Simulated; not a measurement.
The gradient vanishes at this geometry of C2H6GaN, reached from a start meant as C2H6GaN.

```xyz
10

C      0.5154     1.3326    -0.0017
C      1.4209     0.0438     0.1430
N     -1.9191    -1.3647    -0.1442
Ga    -0.4646    -0.3302    -0.0340
H      0.6679     1.9093    -0.9108
H      0.4871     1.9819     0.8701
H     -1.8898    -2.3676    -0.0948
H     -2.8500    -1.0015    -0.2472
H      2.1072    -0.1382    -0.6806
H      1.9251    -0.0656     1.1002
```
Charge 0, spin multiplicity 1.

A frequency calculation with PBE0/def2-TZVP, restricted follows. What does it show?

Minimum. Vibrational wavenumbers (cm⁻¹): 41, 119, 177, 272, 487, 536, 571, 659, 750, 753, 854, 920 (the lowest ones). Another start of this set ends 3.11 kcal/mol lower at this level (the intended structure, SMILES C=[C](N)[GaH2]; C1).
